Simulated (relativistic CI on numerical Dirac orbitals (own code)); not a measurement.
**Electric-dipole lines of Ra⁴¹⁺**

Method of calculation: Dirac-Coulomb-Breit CI, separate exchange-only KLI orbitals for each configuration, model QED, unscaled Slater integrals (own radial code, finite nucleus).

CI space (outside the closed core [Ar] 3d10): 4s²4p⁶4d¹⁰4f, 4s²4p⁶4d⁹4f², 4s²4p⁶4d¹⁰5s, 4s²4p⁵4d¹⁰4f², 4s²4p⁶4d¹⁰5p, 4s4p⁶4d¹⁰4f², 4s²4p⁶4d¹⁰5d, 4s²4p⁶4d⁹4f5s, 4s²4p⁶4d¹⁰5f, 4s²4p⁶4d⁹4f5p, 4s²4p⁶4d¹⁰5g, 4s²4p⁶4d¹⁰6s, 4s²4p⁶4d¹⁰6p, 4s²4p⁵4d¹⁰4f5s, 4s²4p⁶4d⁹4f5f, 4s²4p⁶4d¹⁰6d, 4s²4p⁶4d¹⁰6f, 4s²4p⁶4d¹⁰7s, 4s4p⁶4d¹⁰5s², 4s²4p⁵4d¹⁰4f5d, 4s²4p⁶4d¹⁰7p, 4p⁶4d¹⁰4f³, 4p⁶4d⁹4f⁴, 4p⁵4d¹⁰4f⁴. Double excitations out of closed p, d and f shells are left out; levels of such configurations are missing from the list, as are those of other unlisted configurations, and high levels can miss mixing partners. These lack a partner that the ground configuration has and come out too high: 4s²4p⁶4d⁹4f5s, 4s²4p⁶4d⁹4f5p, 4s²4p⁵4d¹⁰4f5s, 4s²4p⁶4d⁹4f5f, 4s²4p⁵4d¹⁰4f5d.

```csv
λ vac (Å),Lower,Upper,A (s⁻¹),gf,Branching (%)
13.274,4s²4p⁶4d¹⁰4f ²F°7/2 [2],4s²4p⁵4d¹⁰4f5s ²F7/2 [371],5.32e+12,1.12e+00,70.1
13.390,4s²4p⁶4d¹⁰4f ²F°7/2 [2],4s²4p⁵4d¹⁰4f5s ²G9/2 [362],5.43e+12,1.46e+00,71.2
14.240,4s²4p⁶4d¹⁰4f ²F°5/2 [1],4s²4p⁶4d¹⁰5g ²G7/2 [335],2.72e+13,6.62e+00,95.8
14.414,4s²4p⁶4d¹⁰4f ²F°7/2 [2],4s²4p⁶4d¹⁰5g ²G9/2 [336],2.79e+13,8.69e+00,99.5
15.731,4s²4p⁶4d¹⁰4f ²F°5/2 [1],4s²4p⁶4d⁹4f5p ²G7/2 [260],4.12e+12,1.22e+00,91.9
15.763,4s²4p⁶4d¹⁰4f ²F°7/2 [2],4s²4p⁶4d⁹4f5p ²G9/2 [286],3.73e+12,1.39e+00,91.1
16.426,4s²4p⁶4d¹⁰4f ²F°7/2 [2],4s²4p⁶4d⁹4f5p ²F7/2 [237],3.58e+12,1.16e+00,98.0
33.737,4s²4p⁶4d¹⁰4f ²F°5/2 [1],4s²4p⁶4d⁹4f² ²F5/2 [108],9.89e+12,1.01e+01,100.0
33.972,4s²4p⁶4d¹⁰4f ²F°7/2 [2],4s²4p⁶4d⁹4f² ²D5/2 [110],9.07e+12,9.41e+00,100.0
33.976,4s²4p⁶4d¹⁰4f ²F°7/2 [2],4s²4p⁶4d⁹4f² ²F7/2 [109],9.53e+12,1.32e+01,99.3
33.981,4s²4p⁶4d¹⁰4f ²F°5/2 [1],4s²4p⁶4d⁹4f² ²D3/2 [105],8.57e+12,5.93e+00,100.0
35.066,4s²4p⁶4d¹⁰4f ²F°7/2 [2],4s²4p⁶4d⁹4f² ²G9/2 [106],6.04e+12,1.11e+01,100.0
35.551,4s²4p⁶4d¹⁰4f ²F°5/2 [1],4s²4p⁶4d⁹4f² ²G7/2 [102],1.21e+12,1.83e+00,99.9
35.802,4s²4p⁶4d¹⁰4f ²F°5/2 [1],4s²4p⁶4d⁹4f² ²G7/2 [101],4.20e+12,6.46e+00,99.9
42.936,4s²4p⁶4d⁹4f² ²L17/2 [35],4s²4p⁵4d¹⁰4f² ²K°15/2 [136],1.34e+12,5.93e+00,71.5
42.976,4s²4p⁶4d⁹4f² ²K13/2 [6],4s²4p⁵4d¹⁰4f² ²I°11/2 [115],1.39e+12,4.63e+00,73.4
42.998,4s²4p⁶4d⁹4f² ⁴K17/2 [22],4s²4p⁵4d¹⁰4f² ⁴I°15/2 [127],1.34e+12,5.92e+00,71.2
43.037,4s²4p⁶4d⁹4f² ⁴K15/2 [16],4s²4p⁵4d¹⁰4f² ⁴I°13/2 [123],1.36e+12,5.30e+00,72.3
43.182,4s²4p⁶4d⁹4f² ⁴I11/2 [9],4s²4p⁵4d¹⁰4f² ⁴H°9/2 [117],1.01e+12,2.81e+00,52.8
43.206,4s²4p⁶4d⁹4f² ⁴H13/2 [20],4s²4p⁵4d¹⁰4f² ⁴G°11/2 [125],1.20e+12,4.03e+00,63.7
```

Terms are leading LS components. Brackets give the number of a level in order of energy, since labels repeat. The list gives strong lines, with weight on those to low levels, without lines whose two gauges differ by over a factor of 2.5, among the lowest 400 of 2364 levels, so that lines to higher ones, which can be the strongest, are missing. Levels whose partners in the same complex of configurations lie outside the list can be far off, and so can their lines. Rates are taken at the computed energies, electric ones in the length gauge.

At this charge energies of transitions that change n are usually good to better than 1 %, and those within a shell (Δn = 0) to a few per cent.

LS names give the leading component of a level, which can be under half, so a name can repeat, a term be missing and a line seem to break the LS rules.

Run time: the calculation behind this took 2.3 s (wall time) on one thread of Arm Neoverse V2. The host was shared with other jobs, which can slow a run.
